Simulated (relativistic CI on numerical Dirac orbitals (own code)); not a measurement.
# Electric-dipole transitions in Lr51+

Computed by Dirac-Coulomb-Breit CI, orbitals from a KLI potential per configuration, QED by a radiative potential, unscaled Slater integrals (own radial code, finite nucleus).

Configuration list (outside the closed core [Ar] 3d10): 4s2 4p6 4d10 4f6, 4s2 4p6 4d9 4f7, 4s2 4p6 4d10 4f5 5s, 4s2 4p5 4d10 4f7, 4s2 4p6 4d10 4f5 5p, 4s2 4p6 4d10 4f4 5s2, 4s 4p6 4d10 4f7, 4p6 4d10 4f8, 4s2 4p6 4d10 4f5 6s, 4s2 4p5 4d10 4f5 5s2, 4s2 4p6 4d10 4f5 7s. Levels of other configurations are missing.

```tsv
λ vac (Å)	Lower	Upper	A (s⁻¹)	log gf	S velocity/length
27.674	4s2 4p6 4d10 4f6 3P_0 [1]	4s2 4p6 4d9 4f7 5P°_1 [372]	4.96e+11	-0.77	0.84
27.934	4s2 4p6 4d10 4f6 3P_0 [1]	4s2 4p6 4d9 4f7 3D°_1 [360]	3.87e+12	0.13	0.84
28.106	4s2 4p6 4d10 4f6 3P_0 [1]	4s2 4p6 4d9 4f7 3D°_1 [351]	1.61e+12	-0.24	0.83
28.821	4s2 4p6 4d10 4f6 5D_1 [2]	4s2 4p6 4d9 4f7 5D°_2 [389]	1.51e+11	-1.03	0.82
29.073	4s2 4p6 4d10 4f6 5D_1 [2]	4s2 4p6 4d9 4f7 3P°_2 [371]	5.67e+11	-0.44	0.83
29.180	4s2 4p6 4d10 4f6 5D_1 [2]	4s2 4p6 4d9 4f7 3F°_2 [364]	5.24e+11	-0.48	0.82
29.635	4s2 4p6 4d10 4f6 3H_6 [4]	4s2 4p6 4d9 4f7 3I°_7 [376]	3.19e+11	-0.20	0.89
29.689	4s2 4p6 4d10 4f6 5D_1 [2]	4s2 4p6 4d9 4f7 3F°_2 [345]	1.36e+11	-1.05	0.83
29.696	4s2 4p6 4d10 4f6 5D_2 [3]	4s2 4p6 4d9 4f7 3G°_3 [370]	4.45e+10	-1.39	0.82
29.801	4s2 4p6 4d10 4f6 5D_2 [3]	4s2 4p6 4d9 4f7 3F°_2 [364]	6.33e+10	-1.38	0.75
29.876	4s2 4p6 4d10 4f6 3F_3 [5]	4s2 4p6 4d9 4f7 3G°_4 [375]	3.50e+10	-1.38	0.84
29.885	4s2 4p6 4d10 4f6 3H_6 [4]	4s2 4p6 4d9 4f7 7G°_7 [361]	2.06e+10	-1.38	0.87
29.983	4s2 4p6 4d10 4f6 5D_2 [3]	4s2 4p6 4d9 4f7 3G°_3 [359]	7.05e+10	-1.18	0.82
30.086	4s2 4p6 4d10 4f6 3H_6 [4]	4s2 4p6 4d9 4f7 5I°_7 [354]	2.89e+10	-1.23	0.89
30.160	4s2 4p6 4d10 4f6 5G_4 [6]	4s2 4p6 4d9 4f7 3H°_5 [369]	6.38e+10	-1.02	0.81
30.528	4s2 4p6 4d10 4f6 3H_6 [4]	4s2 4p6 4d9 4f7 3I°_7 [338]	1.88e+10	-1.40	0.88
30.561	4s2 4p6 4d10 4f6 3H_5 [7]	4s2 4p6 4d9 4f7 3H°_6 [355]	3.33e+10	-1.22	0.85
30.641	4s2 4p6 4d10 4f6 3F_3 [5]	4s2 4p6 4d9 4f7 5F°_4 [344]	6.72e+10	-1.07	0.84
30.896	4s2 4p6 4d10 4f6 3H_5 [7]	4s2 4p6 4d9 4f7 3H°_6 [343]	7.49e+10	-0.86	0.86
31.103	4s2 4p6 4d10 4f6 5G_4 [6]	4s2 4p6 4d9 4f7 3H°_5 [333]	2.98e+10	-1.32	0.90
```

Terms are leading LS components. Brackets give the number of a level in order of energy, since labels repeat. The list gives strong lines, with weight on those to low levels, among the lowest 400 of 9909 levels, so that lines to higher ones, which can be the strongest, are missing. Levels whose partners in the same complex of configurations lie outside the list can be far off, and so can their lines. Rates are taken at the computed energies, electric ones in the length gauge. A velocity-to-length ratio far from 1 marks an uncertain rate.

At this charge energies of transitions that change n are usually good to better than 1 %, and those within a shell (Δn = 0) to a few per cent.

LS names give the leading component of a level, which can be under half, so a name can repeat, a term be missing and a line seem to break the LS rules.

Cost: the calculation behind this took 25 s on one thread (processor not recorded).
